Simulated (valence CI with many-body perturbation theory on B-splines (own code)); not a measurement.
Es27+ in brief

Method: valence CI with perturbative core correlation (CI+MBPT): four valence electrons over a frozen Dirac-Fock core [Xe] 4f14, radial functions for each j: 7 s, 7 p, 8 d, 6 f, 4 g, 1 h, with the one-electron correlation potential Σ1, the two-electron term Σ2, the three-electron term Σ3, Breit, model QED; selected CI, second order for the rest, scaled by the run's own slope (own B-spline code, finite nucleus).

The last digits are not significant, and no measured levels were compared; by estimate large intervals hold to a few tenths of a per cent, small ones and those within an open d or f shell to about a per cent. Excitations out of the core, of the other parity, are not computed and may begin above about 95.7 eV (a cautious bound); beyond it only levels of the ground parity were kept, without lifetimes.

Levels are named by their leading jj configuration (3d3/2^4 stands for four electrons in 3d with j = 3/2), which in mixed levels can hold well under half, so a name can repeat and another be missing.

Rates and lifetimes use the calculated energies. Strong lines usually hold to 10 to 20 %, long lifetimes can be off by a factor of two.

Q: What is the ground level?

A: (5d3/2^4) J=0, composition 60 % 5d4 3P + 26 % 5d4 5D + 14 % 5d4 1S.

Q: How well does LS coupling describe the low levels?

A: Among the lowest 20 levels the leading LS term, summed over configurations, holds 48 % on average. For single configurations the figures are 48 % in LS and 97 % in jj coupling. Terms mix most in the J = 4 level at 149450 cm⁻¹, where the leading one holds 28 %.

Q: What is the ionisation energy?

A: 791.77 eV; NIST lists 790 ± 4 eV (theoretical).

Q: Name the longest-lived excited levels whose lifetime is computed, and their main decay.

A: (5d3/2^3 5d5/2) J=3 at 159670 cm⁻¹ lives 80.9 ms, mostly by M1 to (5d3/2^3 5d5/2) J=4. The lifetime of (5d3/2^3 5d5/2) J=4 is too uncertain to give, and may be longer.

Timing: the run behind this took 3.2 min of wall time on one thread of Intel Xeon at 2.3 GHz. The host was shared with other jobs, which can slow a run.
